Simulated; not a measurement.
The structure below was handed to an optimiser as a first guess. TiI3, multiplicity 2.

```xyz
4

Ti    -0.2240     0.2314     0.4727
I     -1.9215    -1.6226    -0.3619
I      0.0334     2.1562    -1.3100
I      2.1121    -0.7651     1.1992
```
Charge 0, spin multiplicity 2.

### Question
Does this structure survive relaxation with PBE/def2-TZVP with def2 ECPs, unrestricted, and what comes out?

### Answer
After 5 energy evaluations the energy has fallen by 5.66 kcal/mol and the intended bonds are there, in a shape that is trigonal planar. The end point (D3h): minimum.

Final distances Ti1–I2 2.562 Å, Ti1–I3 2.562 Å, Ti1–I4 2.562 Å; angles at Ti1 120, 120, 120°.

No other multiplicity that converged ends lower. At the end point <S²> = 0.76. Spin–orbit coupling is left out, which matters for heavy atoms. Bonds are judged by distance (1.2 times the sum of covalent radii, 1.32 for bridging hydrogen, 1.5 where pieces are held stiffly; atoms across a flat four-ring of two O, N, S or halogen bridges, and doubly bridged s-block atoms, are not joined).
